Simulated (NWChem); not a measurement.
B₂H₆; SMILES of its parts B.B

```xyz
8

B      0.0000     0.8812     0.0000
B      0.0000    -0.8812     0.0000
H      0.0000     0.0000     0.9937
H      1.0513     1.4670     0.0000
H     -1.0513     1.4670     0.0000
H      0.0000     0.0000    -0.9937
H      1.0513    -1.4670     0.0000
H     -1.0513    -1.4670     0.0000
```
Atoms are numbered in this order, from 1.

Program: NWChem. The geometry was optimised at PBE0/def2-SVP. LC-ωPBE (HJS hole) with def2-SVP; x = 1 − exp(−ω/0.25 bohr⁻¹) is a scale chosen for this fit.

```csv
row,x,−ε(HOMO) (eV)
ω = 0.05,0.181,8.46
ω = 0.20,0.551,withheld
ω = 0.30,0.699,11.36
ω = 0.35,0.753,11.73
ω = 0.40,0.798,12.04
```

Task: Fit a straight line of the last column on the one before it, predict the withheld value, and compare with the run.

Result: 
1. Means of the 4 shown rows: x = 0.6078, y = 10.898. Slope Σ(x − x̄)(y − ȳ)/Σ(x − x̄)² = 1.421/0.2477 = 5.735; intercept 7.412.
2. The shown rows scatter about the line by 0.040 (root mean square); the largest residual is -0.06, at ω = 0.30.
3. At x = 0.551 (ω = 0.20; inside the shown range) the line gives 10.57.
4. The run gives 10.42, -0.15 from the line, 3.7 times the scatter.
